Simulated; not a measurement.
Steps of a relaxation of `CC(C)[O][Ga]([Br])[O][SiH3]` with RKS PBE0-D4/def2-TZVP.

```sh
$ dft run in.yaml --threads 4 --pin off --events-out ev --progress --plain --max-ram 66560MiB --backend cuda --devices 0, --max-vram 37GiB
```

```yaml
crystal:
  periodic: [false, false, false]
  atoms:
    - {symbol: C, position_ang: [1.849840, -0.535270, -2.175610]}
    - {symbol: C, position_ang: [1.262390, 0.351970, -1.082360]}
    - {symbol: C, position_ang: [0.598280, 1.596400, -1.658900]}
    - {symbol: O, position_ang: [0.309950, -0.435700, -0.379980]}
    - {symbol: Ga, position_ang: [-0.324960, -0.101100, 1.219420]}
    - {symbol: Br, position_ang: [0.697060, 1.384130, 2.609030]}
    - {symbol: O, position_ang: [-1.724120, -0.944560, 1.794590]}
    - {symbol: Si, position_ang: [-2.801460, -1.290310, 2.981420]}
    - {symbol: H, position_ang: [1.064410, -0.836980, -2.863690]}
    - {symbol: H, position_ang: [2.619020, 0.007720, -2.717450]}
    - {symbol: H, position_ang: [2.285760, -1.427980, -1.733370]}
    - {symbol: H, position_ang: [2.073610, 0.664620, -0.404460]}
    - {symbol: H, position_ang: [1.323350, 2.193480, -2.205420]}
    - {symbol: H, position_ang: [-0.211660, 1.309140, -2.325990]}
    - {symbol: H, position_ang: [0.184360, 2.202420, -0.846850]}
    - {symbol: H, position_ang: [-3.544690, -2.404060, 2.399480]}
    - {symbol: H, position_ang: [-2.055410, -1.648900, 4.191240]}
    - {symbol: H, position_ang: [-3.605750, -0.085040, 3.198890]}
basis:
  gaussian: {orbitals: def2-TZVP}
hamiltonian: {xc: pbe0, dispersion: d4}
relax: {f_tol: 0.005, max_steps: 150}
```

Positions (Å) and forces (eV/Å) along the path, 8 of 14 steps:

```xyz
18
step=1 energy=-137651.2574 eV
C     1.850   -0.535   -2.176   -0.167    0.277    0.493
C     1.262    0.352   -1.082    0.032   -0.064   -0.225
C     0.598    1.596   -1.659    0.093   -0.326    0.441
O     0.310   -0.436   -0.380   -0.018   -0.047   -0.204
Ga   -0.325   -0.101    1.219    0.330    0.314    0.094
Br    0.697    1.384    2.609    0.047    0.060    0.007
O    -1.724   -0.945    1.795   -0.225   -0.218   -0.006
Si   -2.801   -1.290    2.981    0.865    0.333   -0.876
H     1.064   -0.837   -2.864   -0.099   -0.048   -0.142
H     2.619    0.008   -2.717    0.142    0.041   -0.155
H     2.286   -1.428   -1.733    0.080   -0.102    0.010
H     2.074    0.665   -0.404   -0.111   -0.044   -0.031
H     1.323    2.193   -2.205    0.067    0.149   -0.097
H    -0.212    1.309   -2.326   -0.099   -0.018   -0.117
H     0.184    2.202   -0.847    0.021    0.083   -0.075
H    -3.545   -2.404    2.399   -0.511   -0.374    0.208
H    -2.055   -1.649    4.191   -0.030   -0.183    0.439
H    -3.606   -0.085    3.199   -0.418    0.166    0.236
18
step=2 energy=-137651.3464 eV
C     1.857   -0.532   -2.177   -0.096    0.137    0.206
C     1.264    0.351   -1.093    0.056    0.043   -0.068
C     0.610    1.601   -1.659    0.057   -0.156    0.133
O     0.302   -0.429   -0.398   -0.085   -0.108   -0.099
Ga   -0.307   -0.085    1.212    0.280    0.283    0.092
Br    0.727    1.416    2.582   -0.023   -0.032   -0.050
O    -1.709   -0.946    1.777   -0.404   -0.264    0.216
Si   -2.786   -1.294    2.963    0.263    0.077   -0.355
H     1.075   -0.838   -2.873   -0.024   -0.023   -0.056
H     2.630    0.007   -2.726    0.041    0.012   -0.049
H     2.297   -1.426   -1.736    0.027   -0.030   -0.001
H     2.066    0.656   -0.405   -0.025   -0.013   -0.009
H     1.335    2.199   -2.212    0.022    0.055   -0.043
H    -0.204    1.322   -2.330   -0.034    0.006   -0.043
H     0.202    2.221   -0.855    0.016    0.016   -0.019
H    -3.611   -2.427    2.482   -0.059   -0.031    0.050
H    -2.094   -1.676    4.217    0.041   -0.024    0.072
H    -3.654   -0.121    3.232   -0.053    0.051    0.024
18
step=5 energy=-137651.3635 eV
C     1.852   -0.529   -2.159    0.033   -0.050   -0.049
C     1.234    0.345   -1.090   -0.010    0.003    0.005
C     0.643    1.617   -1.662   -0.016    0.047   -0.024
O     0.216   -0.423   -0.454    0.023    0.038    0.014
Ga   -0.354   -0.078    1.175   -0.053   -0.057    0.009
Br    0.669    1.444    2.514    0.000    0.013    0.016
O    -1.731   -1.003    1.743    0.074   -0.003   -0.127
Si   -2.760   -1.312    2.966   -0.064    0.010    0.127
H     1.094   -0.820   -2.892    0.012    0.011    0.023
H     2.652    0.003   -2.679   -0.017   -0.007    0.019
H     2.268   -1.437   -1.719   -0.007    0.007   -0.006
H     2.011    0.614   -0.360   -0.013   -0.003   -0.008
H     1.402    2.198   -2.192   -0.011   -0.021    0.018
H    -0.162    1.377   -2.362    0.020   -0.002    0.018
H     0.235    2.250   -0.868   -0.004    0.000    0.000
H    -3.625   -2.456    2.578    0.021    0.016    0.000
H    -2.024   -1.661    4.213   -0.002    0.004   -0.026
H    -3.621   -0.129    3.245    0.014   -0.008   -0.009
18
step=6 energy=-137651.3673 eV
C     1.856   -0.528   -2.152    0.012   -0.017   -0.061
C     1.215    0.344   -1.095   -0.043   -0.042    0.063
C     0.663    1.634   -1.666   -0.004    0.006   -0.041
O     0.162   -0.419   -0.501    0.114    0.113    0.022
Ga   -0.399   -0.104    1.139   -0.087   -0.078   -0.037
Br    0.598    1.433    2.479    0.009    0.012    0.028
O    -1.759   -1.059    1.710    0.056    0.021   -0.081
Si   -2.745   -1.315    2.985   -0.010   -0.036    0.074
H     1.119   -0.799   -2.913    0.031    0.011    0.030
H     2.682   -0.001   -2.639   -0.033   -0.021    0.023
H     2.245   -1.447   -1.709   -0.013    0.021   -0.007
H     1.971    0.590   -0.333   -0.041   -0.007   -0.041
H     1.449    2.209   -2.165   -0.033   -0.030    0.026
H    -0.124    1.416   -2.394    0.035    0.006    0.027
H     0.241    2.263   -0.877    0.002   -0.009   -0.004
H    -3.629   -2.466    2.663    0.012    0.029    0.003
H    -1.961   -1.636    4.210   -0.016    0.023   -0.024
H    -3.584   -0.116    3.257    0.011   -0.003    0.000
18
step=8 energy=-137651.3709 eV
C     1.868   -0.519   -2.152    0.023   -0.018   -0.006
C     1.209    0.344   -1.097   -0.081   -0.039    0.017
C     0.678    1.643   -1.670    0.007    0.010   -0.008
O     0.136   -0.419   -0.539    0.102    0.080   -0.008
Ga   -0.466   -0.147    1.093    0.041    0.012   -0.012
Br    0.494    1.382    2.479   -0.010   -0.010   -0.004
O    -1.811   -1.126    1.656   -0.097   -0.018    0.080
Si   -2.729   -1.307    3.004    0.072   -0.096   -0.066
H     1.150   -0.767   -2.940    0.033    0.015    0.045
H     2.716    0.005   -2.604   -0.044   -0.029    0.025
H     2.230   -1.450   -1.711   -0.002    0.017   -0.025
H     1.947    0.578   -0.314   -0.046   -0.017   -0.055
H     1.484    2.221   -2.133   -0.046   -0.030    0.026
H    -0.084    1.438   -2.429    0.041    0.005    0.043
H     0.232    2.260   -0.885   -0.003    0.008   -0.017
H    -3.644   -2.461    2.782    0.031    0.075    0.000
H    -1.879   -1.595    4.194   -0.031    0.045   -0.042
H    -3.531   -0.081    3.266    0.013   -0.010    0.006
18
step=11 energy=-137651.3737 eV
C     1.876   -0.515   -2.153   -0.001    0.000    0.000
C     1.214    0.340   -1.094    0.002    0.004    0.009
C     0.662    1.632   -1.659    0.001   -0.001   -0.001
O     0.163   -0.434   -0.525    0.003   -0.002   -0.002
Ga   -0.458   -0.158    1.097    0.000    0.002    0.000
Br    0.484    1.359    2.506    0.000   -0.002    0.001
O    -1.826   -1.125    1.629    0.000   -0.002   -0.001
Si   -2.725   -1.296    2.987    0.000    0.003   -0.001
H     1.154   -0.772   -2.933    0.000   -0.001   -0.002
H     2.711    0.018   -2.613    0.000    0.001   -0.001
H     2.253   -1.442   -1.718    0.000    0.000    0.001
H     1.958    0.584   -0.322   -0.005   -0.001   -0.004
H     1.453    2.219   -2.132    0.000    0.003    0.000
H    -0.105    1.417   -2.407    0.000   -0.001    0.001
H     0.217    2.246   -0.871    0.000   -0.003    0.000
H    -3.660   -2.430    2.778    0.000    0.000    0.000
H    -1.863   -1.582    4.166    0.001    0.000   -0.001
H    -3.507   -0.061    3.264    0.000    0.000    0.001
18
step=12 energy=-137651.3738 eV
C     1.881   -0.512   -2.154    0.004   -0.003   -0.002
C     1.215    0.338   -1.094    0.006    0.004    0.009
C     0.655    1.628   -1.658   -0.004    0.001    0.001
O     0.168   -0.442   -0.525   -0.004   -0.001   -0.001
Ga   -0.456   -0.165    1.095   -0.001   -0.001    0.009
Br    0.495    1.340    2.512   -0.002   -0.002   -0.003
O    -1.831   -1.123    1.624    0.001   -0.001   -0.001
Si   -2.727   -1.290    2.985    0.001    0.005   -0.003
H     1.160   -0.775   -2.931    0.000    0.000   -0.001
H     2.710    0.029   -2.617    0.000   -0.001    0.000
H     2.268   -1.434   -1.719   -0.001    0.001   -0.001
H     1.957    0.586   -0.321   -0.004   -0.001   -0.006
H     1.442    2.222   -2.129    0.001    0.000    0.000
H    -0.111    1.409   -2.405    0.000    0.001    0.000
H     0.206    2.237   -0.868    0.001   -0.001   -0.001
H    -3.668   -2.419    2.779   -0.001   -0.001    0.000
H    -1.862   -1.579    4.161    0.001   -0.001    0.001
H    -3.502   -0.050    3.264    0.001   -0.001    0.000
18
step=14 energy=-137651.3738 eV
C     1.884   -0.510   -2.155   -0.001   -0.001    0.000
C     1.216    0.338   -1.094   -0.003    0.000   -0.002
C     0.650    1.626   -1.656    0.002    0.000   -0.001
O     0.172   -0.446   -0.524    0.001   -0.001   -0.001
Ga   -0.452   -0.170    1.097    0.001    0.000   -0.001
Br    0.501    1.332    2.515    0.000    0.001    0.001
O    -1.831   -1.126    1.623    0.002   -0.001    0.000
Si   -2.728   -1.286    2.984   -0.001    0.000    0.001
H     1.163   -0.775   -2.932    0.000    0.000    0.000
H     2.711    0.034   -2.618    0.000    0.000    0.001
H     2.274   -1.431   -1.720    0.000    0.000    0.000
H     1.958    0.588   -0.322    0.001    0.000    0.002
H     1.434    2.223   -2.128    0.000    0.000    0.000
H    -0.116    1.405   -2.404    0.000   -0.001    0.000
H     0.199    2.233   -0.866    0.000    0.000    0.000
H    -3.673   -2.412    2.779    0.000    0.000    0.000
H    -1.865   -1.578    4.161   -0.001    0.000    0.000
H    -3.498   -0.043    3.260    0.000    0.000    0.000
```

Run time 70 s (4 threads of an AMD EPYC 7R13 on a shared host and a share of an NVIDIA H100 80 GB); peak host memory 1.1 GiB.
